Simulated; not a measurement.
Input:

Input:
```yaml
crystal:
  periodic: [false, false, false]
  atoms:
    - {symbol: C, position_ang: [-1.65691817, -0.79636213, -0.38564540]}
    - {symbol: C, position_ang: [-0.52278099, 0.04773370, 0.19469952]}
    - {symbol: C, position_ang: [-0.46619912, 1.43026824, -0.45296424]}
    - {symbol: C, position_ang: [0.80136404, -0.68756656, 0.04906601]}
    - {symbol: O, position_ang: [1.82004174, 0.05445435, 0.71634923]}
    - {symbol: H, position_ang: [-2.61685148, -0.29235873, -0.26218020]}
    - {symbol: H, position_ang: [-1.72504826, -1.77093654, 0.10270601]}
    - {symbol: H, position_ang: [-1.50946393, -0.96629567, -1.45591552]}
    - {symbol: H, position_ang: [-0.69727634, 0.17533522, 1.26861938]}
    - {symbol: H, position_ang: [-0.31107238, 1.34253724, -1.53252840]}
    - {symbol: H, position_ang: [0.35026452, 2.02193010, -0.04104718]}
    - {symbol: H, position_ang: [-1.40035727, 1.97263530, -0.29401560]}
    - {symbol: H, position_ang: [0.71345967, -1.69213926, 0.48169695]}
    - {symbol: H, position_ang: [1.04011140, -0.80010022, -1.01781706]}
    - {symbol: H, position_ang: [2.66310579, -0.39068173, 0.58875250]}
basis:
  gaussian:
    orbitals: def2-TZVP
hamiltonian:
  xc: {name: HF}
relax: {f_tol: 0.003, max_steps: 100}
```

What final total energy does it print?

-232.24317 Eh (HF/def2-TZVP). The basis has 215 functions.
